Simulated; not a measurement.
All-electron atom: Og14+ in [Hg] 5f14 6p5 6d5 (not the ground configuration).

Method: scalar-relativistic Kohn-Sham, BLYP, spin-polarised, spherical densities, finite nucleus; open shells are filled with parallel spins first (spin-orbit coupling, left out, can overturn this in heavy ions); Fermi nuclear charge, rms radius 6.14 fm (estimated from 0.836 A^(1/3) + 0.57 fm); computed with a radial shooting solver on a logarithmic mesh with Libxc functionals.

Energy parts (hartree):
| part | energy |
|---|---|
| total | -54101.2792 |
| kinetic | 75518.2341 |
| electron-nucleus | -146776.2267 |
| Hartree | 17906.0525 |
| exchange-correlation | -749.3391 |

Orbitals (lengths in bohr, moments of r in powers of bohr; r(max) is where P^2 peaks):
orbital  occ.  eigenvalue (hartree)      <r^4>    r(max)
1s up       1             -8193.061  4.361e-08  0.004488
1s down     1             -8193.056  4.361e-08  0.004488
2s up       1             -1722.316  5.091e-06   0.03068
2s down     1             -1722.297  5.091e-06   0.03068
2p up       3             -1241.291  7.046e-06   0.02960
2p down     3             -1241.271  7.046e-06   0.02960
3s up       1             -474.3480  0.0001844   0.08997
3s down     1             -474.3369  0.0001844   0.08998
3p up       3             -347.0085  0.0003031    0.1006
3p down     3             -346.9978  0.0003031    0.1006
3d up       5             -278.3836  0.0002502   0.08392
3d down     5             -278.3679  0.0002502   0.08392
4s up       1             -145.7312   0.003414    0.2000
4s down     1             -145.7118   0.003414    0.2000
4p up       3             -104.6298   0.006014    0.2290
4p down     3             -104.6129   0.006012    0.2290
4d up       5             -78.59392   0.007356    0.2323
4d down     5             -78.57428   0.007354    0.2324
4f up       7             -55.54447   0.006452    0.1948
4f down     7             -55.52559   0.006449    0.1948
5s up       1             -46.42010    0.04708    0.3960
5s down     1             -46.37980    0.04709    0.3959
5p up       3             -32.50522    0.09090    0.4613
5p down     3             -32.46892    0.09075    0.4614
5d up       5             -22.78238     0.1486    0.5052
5d down     5             -22.74357     0.1475    0.5054
6s up       1             -16.36851     0.6537    0.7628
6s down     1             -16.24274     0.6400    0.7597
5f up       7             -14.03108     0.2714    0.5429
5f down     7             -13.97388     0.2646    0.5426
6p up       3             -12.12237      1.393    0.9179
6p down     2             -11.92452      1.383    0.9129
6d up       5              -8.95239      2.781     1.078
6d down     0              -8.73865      2.869     1.076

The highest occupied level is 6d up at -243.61 eV. The density falls to 0.001 e/bohr^3 at r = 2.34 bohr.

Run time: the calculation behind this took 0.27 s on one thread (processor not recorded).
